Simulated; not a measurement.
Relaxation of [BH2]+ (intended: bonds B1–H2, B1–H3; every atom displaced at random, sigma 0.30 A). Method: frozen-core CCSD(T)/def2-TZVP, restricted.

Input:
```yaml
crystal:
  periodic: [false, false, false]
  atoms:
    - { symbol: B, position_ang: [0.2545, 0.5413, 0.0997] }
    - { symbol: H, position_ang: [-1.6372, -0.5418, -0.0727] }
    - { symbol: H, position_ang: [1.3827, 0.0004, -0.0269] }
basis:
  gaussian: { orbitals: def2-TZVP }
correlation:
  method: ccsd_t
scf:
  omitted_lower_state_checks: [cluster_reference, increment]
total_charge: 1
magnetization:
  spin_polarized: false
relax:
  f_tol: 0.004
  max_steps: 150
  escape_saddle: false
```

Output:

```
[...]
integrals: 0.01 GiB planned
324 factors; integrals over basis functions are off by at most 4.1e-4 eV
mean field: 0.05 GiB planned
mean field -693.18542793 eV, -25.4740946184 hartree, gradient 1.5e-6 eV, S^2 0.000000; 0 other end points of the search recorded, 0 dependent functions left out
1 core orbitals not correlated
reference -693.18542793 eV, -25.4740946184 hartree; 2, 2 occupied and 40, 40 virtual orbitals, 324 factors
densities: 0.07 GiB planned
second order -1.77317404 eV of doubles, -0.00000000 eV of singles
coupled cluster: 0.07 GiB planned
cycle   1  -2.11937773 eV  change   -3.5e-1 eV  update   4.1e-2  0.02 s
cycle   2  -2.26314295 eV  change   -1.4e-1 eV  update   1.5e-2  0.01 s
cycle   3  -2.26481089 eV  change   -1.7e-3 eV  update   2.7e-3  0.01 s
cycle   4  -2.26508261 eV  change   -2.7e-4 eV  update   8.4e-4  0.01 s
cycle   5  -2.26499678 eV  change    8.6e-5 eV  update   2.9e-4  0.01 s
cycle   6  -2.26501081 eV  change   -1.4e-5 eV  update   5.2e-5  0.01 s
cycle   7  -2.26503246 eV  change   -2.2e-5 eV  update   1.2e-5  0.01 s
cycle   8  -2.26503054 eV  change    1.9e-6 eV  update   3.1e-6  0.01 s
perturbative tasks: 0 of 35
perturbative tasks: 32 of 35
perturbative correction -0.02688043 eV, -0.0009878376 hartree
the calculation of the forces begins
relax step   4: F+E_penalty+E_count = -695.47733889 eV  Δ(F+E_penalty+E_count) = -1.113e0 eV  max|allowed force component| = 1.472e0 eV/Å  Δτ_max = 0.1913 Å  (32 SCF iters, accepted)
these checks for a lower state are left out or cut short: starts, cluster_reference, orbital_swaps, neighbouring_geometries, increment
integrals: 0.01 GiB planned
324 factors; integrals over basis functions are off by at most 4.1e-4 eV
mean field: 0.05 GiB planned
mean field -693.29194808 eV, -25.4780091617 hartree, gradient 4.6e-6 eV, S^2 0.000000; 0 other end points of the search recorded, 0 dependent functions left out
1 core orbitals not correlated
reference -693.29194808 eV, -25.4780091617 hartree; 2, 2 occupied and 40, 40 virtual orbitals, 324 factors
densities: 0.07 GiB planned
second order -1.76008435 eV of doubles, -0.00000000 eV of singles
coupled cluster: 0.07 GiB planned
cycle   1  -2.10279611 eV  change   -3.4e-1 eV  update   4.0e-2  0.01 s
cycle   2  -2.24200406 eV  change   -1.4e-1 eV  update   1.4e-2  0.01 s
cycle   3  -2.24336634 eV  change   -1.4e-3 eV  update   2.5e-3  0.01 s
cycle   4  -2.24356402 eV  change   -2.0e-4 eV  update   7.6e-4  0.01 s
cycle   5  -2.24347517 eV  change    8.9e-5 eV  update   2.6e-4  0.01 s
cycle   6  -2.24349264 eV  change   -1.7e-5 eV  update   5.0e-5  0.01 s
cycle   7  -2.24351303 eV  change   -2.0e-5 eV  update   1.1e-5  0.01 s
cycle   8  -2.24351070 eV  change    2.3e-6 eV  update   2.8e-6  0.01 s
perturbative tasks: 0 of 35
perturbative tasks: 32 of 35
perturbative correction -0.02548482 eV, -0.0009365500 hartree
the calculation of the forces begins
relax step   5: F+E_penalty+E_count = -695.56094360 eV  Δ(F+E_penalty+E_count) = -8.360e-2 eV  max|allowed force component| = 5.540e-1 eV/Å  Δτ_max = 0.0466 Å  (26 SCF iters, accepted)
these checks for a lower state are left out or cut short: starts, cluster_reference, orbital_swaps, neighbouring_geometries, increment
integrals: 0.01 GiB planned
322 factors; integrals over basis functions are off by at most 1.1e-3 eV
mean field: 0.05 GiB planned
mean field -693.31670909 eV, -25.4789191119 hartree, gradient 1.2e-6 eV, S^2 0.000000; 0 other end points of the search recorded, 0 dependent functions left out
1 core orbitals not correlated
reference -693.31670909 eV, -25.4789191119 hartree; 2, 2 occupied and 40, 40 virtual orbitals, 322 factors
densities: 0.07 GiB planned
second order -1.75231780 eV of doubles, -0.00000000 eV of singles
coupled cluster: 0.07 GiB planned
cycle   1  -2.09296430 eV  change   -3.4e-1 eV  update   3.9e-2  0.01 s
cycle   2  -2.22956628 eV  change   -1.4e-1 eV  update   1.4e-2  0.01 s
cycle   3  -2.23076332 eV  change   -1.2e-3 eV  update   2.4e-3  0.01 s
cycle   4  -2.23092278 eV  change   -1.6e-4 eV  update   7.2e-4  0.01 s
cycle   5  -2.23083241 eV  change    9.0e-5 eV  update   2.4e-4  0.01 s
cycle   6  -2.23085182 eV  change   -1.9e-5 eV  update   4.9e-5  0.01 s
cycle   7  -2.23087105 eV  change   -1.9e-5 eV  update   1.1e-5  0.01 s
cycle   8  -2.23086861 eV  change    2.4e-6 eV  update   2.6e-6  0.01 s
perturbative tasks: 0 of 35
perturbative tasks: 32 of 35
perturbative correction -0.02465027 eV, -0.0009058806 hartree
the calculation of the forces begins
relax step   6: F+E_penalty+E_count = -695.57222796 eV  Δ(F+E_penalty+E_count) = -1.128e-2 eV  max|allowed force component| = 1.266e-1 eV/Å  Δτ_max = 0.0243 Å  (26 SCF iters, accepted)
these checks for a lower state are left out or cut short: starts, cluster_reference, orbital_swaps, neighbouring_geometries, increment
integrals: 0.01 GiB planned
322 factors; integrals over basis functions are off by at most 1.1e-3 eV
mean field: 0.05 GiB planned
mean field evaluation 64: about -693.3155 eV, gradient 5.0e-5 eV
mean field -693.31547851 eV, -25.4788738890 hartree, gradient 2.4e-6 eV, S^2 0.000000; 0 other end points of the search recorded, 0 dependent functions left out
1 core orbitals not correlated
reference -693.31547851 eV, -25.4788738890 hartree; 2, 2 occupied and 40, 40 virtual orbitals, 322 factors
densities: 0.07 GiB planned
second order -1.75321322 eV of doubles, -0.00000000 eV of singles
coupled cluster: 0.07 GiB planned
cycle   1  -2.09409549 eV  change   -3.4e-1 eV  update   3.9e-2  0.02 s
cycle   2  -2.23099120 eV  change   -1.4e-1 eV  update   1.4e-2  0.01 s
cycle   3  -2.23220627 eV  change   -1.2e-3 eV  update   2.4e-3  0.01 s
cycle   4  -2.23237002 eV  change   -1.6e-4 eV  update   7.2e-4  0.01 s
cycle   5  -2.23227984 eV  change    9.0e-5 eV  update   2.5e-4  0.01 s
cycle   6  -2.23229921 eV  change   -1.9e-5 eV  update   4.9e-5  0.01 s
cycle   7  -2.23231845 eV  change   -1.9e-5 eV  update   1.1e-5  0.01 s
cycle   8  -2.23231610 eV  change    2.3e-6 eV  update   2.7e-6  0.01 s
perturbative tasks: 0 of 35
perturbative tasks: 32 of 35
perturbative correction -0.02474551 eV, -0.0009093807 hartree
the calculation of the forces begins
relax step   7: F+E_penalty+E_count = -695.57254012 eV  Δ(F+E_penalty+E_count) = -3.122e-4 eV  max|allowed force component| = 1.836e-3 eV/Å  Δτ_max = 0.0034 Å  (25 SCF iters, accepted)
these checks for a lower state are left out or cut short: cluster_reference, increment
integrals: 0.01 GiB planned
322 factors; integrals over basis functions are off by at most 1.1e-3 eV
mean field: 0.05 GiB planned
mean field -693.31547851 eV, -25.4788738890 hartree, gradient 2.4e-6 eV, S^2 0.000000; 1 other end points of the search recorded, 0 dependent functions left out
1 core orbitals not correlated
reference -693.31547851 eV, -25.4788738890 hartree; 2, 2 occupied and 40, 40 virtual orbitals, 322 factors
densities: 0.07 GiB planned
second order -1.75321322 eV of doubles, -0.00000000 eV of singles
coupled cluster: 0.07 GiB planned
cycle   1  -2.09409549 eV  change   -3.4e-1 eV  update   3.9e-2  0.01 s
cycle   2  -2.23099120 eV  change   -1.4e-1 eV  update   1.4e-2  0.01 s
cycle   3  -2.23220627 eV  change   -1.2e-3 eV  update   2.4e-3  0.01 s
cycle   4  -2.23237002 eV  change   -1.6e-4 eV  update   7.2e-4  0.01 s
cycle   5  -2.23227984 eV  change    9.0e-5 eV  update   2.5e-4  0.01 s
cycle   6  -2.23229921 eV  change   -1.9e-5 eV  update   4.9e-5  0.01 s
cycle   7  -2.23231845 eV  change   -1.9e-5 eV  update   1.1e-5  0.01 s
cycle   8  -2.23231610 eV  change    2.3e-6 eV  update   2.7e-6  0.01 s
perturbative tasks: 0 of 35
perturbative tasks: 32 of 35
perturbative correction -0.02474551 eV, -0.0009093807 hartree
the calculation of the forces begins
Total energy: -695.57254012 eV, -25.5618193733 hartree
Atom 0 at    -0.000029     0.000011     0.000042 Å, force     0.001836    -0.000154    -0.000066 eV/Å
Atom 1 at    -1.160833    -0.194252    -0.014827 Å, force    -0.000619     0.000127     0.000037 eV/Å
Atom 2 at     1.160862     0.194142     0.014885 Å, force    -0.001217     0.000028     0.000029 eV/Å
Dipole moment:    -0.000000     0.000027     0.000005 e Å
Checks for a lower state left out: cluster_reference, increment
```

Vibrations at the relaxed geometry, end of the output:

```
cycle   3  -2.23156522 eV  change   -1.2e-3 eV  update   2.4e-3  0.01 s
cycle   4  -2.23172693 eV  change   -1.6e-4 eV  update   7.2e-4  0.01 s
cycle   5  -2.23163675 eV  change    9.0e-5 eV  update   2.4e-4  0.01 s
cycle   6  -2.23165607 eV  change   -1.9e-5 eV  update   4.9e-5  0.01 s
cycle   7  -2.23167522 eV  change   -1.9e-5 eV  update   1.1e-5  0.01 s
cycle   8  -2.23167314 eV  change    2.1e-6 eV  update   2.6e-6  0.01 s
perturbative tasks: 0 of 35
perturbative tasks: 32 of 35
perturbative correction -0.02470309 eV, -0.0009078218 hartree
the calculation of the forces begins
Total energy: -695.57254171 eV, -25.5618194317 hartree
Atom 0 at    -0.000029     0.000011     0.000042 Å, force     0.001833    -0.000155    -0.000065 eV/Å
Atom 1 at    -1.160833    -0.194252    -0.014827 Å, force    -0.000623     0.000127     0.000036 eV/Å
Atom 2 at     1.160862     0.194141     0.014885 Å, force    -0.001210     0.000028     0.000029 eV/Å
Dipole moment:    -0.000000     0.000027     0.000005 e Å
Vibrations: 1002.14 1002.14 2684.94 2967.08 cm⁻¹, zero-point energy 0.474630 eV
Checks for a lower state left out: cluster_reference, increment
```

Outcome: the intended bonds are there; minimum. Bonds are judged by distance (1.2 times the sum of covalent radii, 1.32 for bridging hydrogen, 1.5 where pieces are held stiffly; atoms across a flat four-ring of two O, N, S or halogen bridges, and doubly bridged s-block atoms, are not joined).
